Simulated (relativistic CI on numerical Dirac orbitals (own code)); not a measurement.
# Electric-dipole lines of Ts⁷¹⁺

Calculated at this level of theory: Dirac-Coulomb-Breit CI, separate exchange-only KLI orbitals for each configuration, model QED, unscaled Slater integrals (own radial code, finite nucleus).

Configurations in the expansion (outside the closed core [Ar] 3d10): 4s²4p⁶4d¹⁰, 4s²4p⁶4d⁹4f, 4s²4p⁵4d¹⁰4f, 4s²4p⁶4d⁹5s, 4s4p⁶4d¹⁰4f, 4s²4p⁶4d⁹5p, 4s²4p⁶4d⁹5d, 4s²4p⁵4d¹⁰5s, 4s²4p⁶4d⁹5f, 4s²4p⁶4d⁹5g, 4s²4p⁵4d¹⁰5p, 4s²4p⁶4d⁹6s, 4s²4p⁵4d¹⁰5d, 4s²4p⁶4d⁹6p, 4s4p⁶4d¹⁰5s, 4s²4p⁵4d¹⁰5f, 4s²4p⁶4d⁹6d, 4p⁶4d¹⁰4f², 4p⁶4d⁹4f³, 4p⁵4d¹⁰4f³, 4p⁶4d⁹4f²5s, 4p⁶4d⁹4f²5p, 4p⁶4d⁹4f²5d. Double excitations out of closed p, d and f shells are left out; levels of such configurations are missing from the list, as are those of other unlisted configurations, and high levels can miss mixing partners. These lack a partner that the ground configuration has and come out too high: 4s²4p⁵4d¹⁰5s, 4s²4p⁶4d⁹5f, 4s²4p⁶4d⁹5g, 4s²4p⁵4d¹⁰5p, 4s²4p⁶4d⁹6s.

| λ vac (Å) | Lower | Upper | A (s⁻¹) | gf | Branching (%) |
| --- | --- | --- | --- | --- | --- |
| 4.7847 | 4s²4p⁶4d¹⁰ ¹S0 [1] | 4s²4p⁶4d⁹5f ¹P°1 [93] | 1.87e+14 | 1.93e+00 | 99.3 |
| 5.1011 | 4s²4p⁶4d¹⁰ ¹S0 [1] | 4s²4p⁶4d⁹5f ¹P°1 [82] | 2.72e+14 | 3.19e+00 | 99.7 |
| 5.6646 | 4s²4p⁶4d⁹4f ³P°1 [3] | 4s²4p⁶4d⁹5g ³D2 [97] | 8.77e+13 | 2.11e+00 | 47.3 |
| 5.6677 | 4s²4p⁶4d⁹4f ³H°4 [14] | 4s²4p⁶4d⁹5g ³I5 [120] | 1.74e+14 | 9.23e+00 | 96.5 |
| 5.6691 | 4s²4p⁶4d⁹4f ³F°2 [15] | 4s²4p⁶4d⁹5g ¹F3 [121] | 1.33e+14 | 4.48e+00 | 71.2 |
| 5.6717 | 4s²4p⁶4d⁹4f ³D°2 [5] | 4s²4p⁶4d⁹5g ³F3 [99] | 1.04e+14 | 3.52e+00 | 57.0 |
| 5.6755 | 4s²4p⁶4d⁹4f ³H°5 [4] | 4s²4p⁶4d⁹5g ³I6 [98] | 1.74e+14 | 1.09e+01 | 96.4 |
| 5.6791 | 4s²4p⁶4d⁹4f ³F°3 [6] | 4s²4p⁶4d⁹5g ³G4 [100] | 1.23e+14 | 5.35e+00 | 67.8 |
| 5.6804 | 4s²4p⁶4d⁹4f ³G°4 [7] | 4s²4p⁶4d⁹5g ³H5 [101] | 1.48e+14 | 7.88e+00 | 82.1 |
| 5.6831 | 4s²4p⁶4d⁹4f ³G°3 [16] | 4s²4p⁶4d⁹5g ³H4 [122] | 1.54e+14 | 6.73e+00 | 85.8 |
| 5.6846 | 4s²4p⁶4d⁹4f ³D°2 [5] | 4s²4p⁶4d⁹5g ³D2 [97] | 7.22e+13 | 1.75e+00 | 38.9 |
| 5.6851 | 4s²4p⁶4d⁹4f ³F°3 [6] | 4s²4p⁶4d⁹5g ³F3 [99] | 6.41e+13 | 2.18e+00 | 35.0 |
| 5.7939 | 4s²4p⁶4d⁹4f ³P°2 [18] | 4s²4p⁶4d⁹5g ³D3 [123] | 1.59e+14 | 5.59e+00 | 85.0 |
| 5.8008 | 4s²4p⁶4d⁹4f ¹D°2 [9] | 4s²4p⁶4d⁹5g ¹F3 [103] | 1.33e+14 | 4.68e+00 | 74.0 |
| 5.8035 | 4s²4p⁶4d⁹4f ³H°6 [8] | 4s²4p⁶4d⁹5g ³I7 [102] | 1.76e+14 | 1.33e+01 | 99.8 |
| 5.8043 | 4s²4p⁶4d⁹4f ³H°5 [19] | 4s²4p⁶4d⁹5g ³I6 [125] | 1.75e+14 | 1.15e+01 | 99.8 |
| 5.8076 | 4s²4p⁶4d⁹4f ³F°3 [20] | 4s²4p⁶4d⁹5g ³F4 [126] | 1.56e+14 | 7.10e+00 | 86.8 |
| 5.8103 | 4s²4p⁶4d⁹4f ³G°4 [21] | 4s²4p⁶4d⁹5g ³H5 [127] | 1.62e+14 | 9.03e+00 | 92.2 |
| 5.8107 | 4s²4p⁶4d⁹4f ³F°4 [10] | 4s²4p⁶4d⁹5g ³G5 [105] | 1.46e+14 | 8.14e+00 | 82.8 |
| 5.8157 | 4s²4p⁶4d⁹4f ³G°5 [11] | 4s²4p⁶4d⁹5g ³H6 [106] | 1.58e+14 | 1.04e+01 | 89.9 |
| 5.8177 | 4s²4p⁶4d⁹4f ³D°3 [12] | 4s²4p⁶4d⁹5g ¹G4 [108] | 1.37e+14 | 6.25e+00 | 77.5 |
| 5.8634 | 4s²4p⁶4d⁹4f ³D°1 [13] | 4s²4p⁶4d⁹5g ¹D2 [111] | 1.21e+14 | 3.13e+00 | 70.5 |
| 6.5027 | 4s²4p⁶4d¹⁰ ¹S0 [1] | 4s²4p⁵4d¹⁰5s ¹P°1 [39] | 8.00e+13 | 1.52e+00 | 98.0 |
| 8.0821 | 4s²4p⁶4d⁹4f ³H°5 [19] | 4s²4p⁵4d¹⁰4f ³G4 [57] | 6.34e+13 | 5.59e+00 | 62.5 |
| 8.0896 | 4s²4p⁶4d⁹4f ³H°4 [14] | 4s²4p⁵4d¹⁰4f ³G3 [54] | 6.64e+13 | 4.56e+00 | 65.8 |
| 8.8605 | 4s²4p⁵4d¹⁰4f ³G5 [26] | 4s4p⁶4d¹⁰4f ³F°4 [86] | 4.88e+13 | 5.17e+00 | 61.1 |
| 18.679 | 4s²4p⁶4d⁹5p ³F°3 [33] | 4s²4p⁶4d⁹5d ³G4 [46] | 1.26e+13 | 5.94e+00 | 62.9 |
| 18.966 | 4s²4p⁶4d¹⁰ ¹S0 [1] | 4s²4p⁶4d⁹4f ¹P°1 [17] | 1.59e+13 | 2.57e+00 | 100.0 |
| 21.449 | 4s²4p⁶4d⁹4f ³H°5 [4] | 4s²4p⁵4d¹⁰4f ³G4 [23] | 5.20e+12 | 3.23e+00 | 80.0 |
| 21.462 | 4s²4p⁶4d⁹4f ³H°6 [8] | 4s²4p⁵4d¹⁰4f ³G5 [26] | 5.02e+12 | 3.82e+00 | 77.8 |

Terms are leading LS components. Brackets give the number of a level in order of energy, since labels repeat. The list gives strong lines, with weight on those to low levels, without lines whose two gauges differ by over a factor of 2.5, among the lowest 400 of 2658 levels, so that lines to higher ones, which can be the strongest, are missing. Levels whose partners in the same complex of configurations lie outside the list can be far off, and so can their lines. Rates are taken at the computed energies, electric ones in the length gauge.

At this charge energies of transitions that change n are usually good to better than 1 %, and those within a shell (Δn = 0) to a few per cent.

LS names give the leading component of a level, which can be under half, so a name can repeat, a term be missing and a line seem to break the LS rules.

Cost: the calculation behind this took 3.9 s on one thread of AMD EPYC 7B13 (Zen 3). The host was shared, so the time is rough.
